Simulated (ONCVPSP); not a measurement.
Pseudopotential generation for chlorine: ONCV, PBE, scalar-relativistic.

```
Element                 : chlorine
Generator               : ONCVPSP 4.0.1
Type                    : optimised norm-conserving Vanderbilt (ONCV)
Functional              : PBE
Relativity              : scalar-relativistic
Frozen core             : [Ne]
Valence charge          : 7
Reference configuration : 3s1.75 3p5.25
Partial waves           : 3s: rc 1.00 bohr, ncon 5, nbas 9, qcut 7.5 1/bohr, 2 projectors, debl 1.7 Ha; 3p: rc 1.50 bohr, ncon 4, nbas 8, qcut 6.1 1/bohr, 2 projectors, debl 2 Ha; d scattering state at 0.24 Ha: rc 1.30 bohr, ncon 3, nbas 6, qcut 6.3 1/bohr, 2 projectors, debl 2.9 Ha
Local potential         : polynomial inside 0.75 bohr (lpopt 5, dvloc0 1 Ha)
Core correction         : Teter function, fcfact 5.5, rcfact 1.6
```

Is a potential produced?

No. ONCVPSP 4.0.1 stopped with "optimize: ERROR ps0norm > uunorm, code will stop": the continuity conditions at rc already need more norm inside rc than the all-electron wave has, so norm conservation cannot be met. It happened in the s channel.

Timing: the ONCVPSP run behind this lasted 0.34 s of wall time on one thread (processor not recorded).
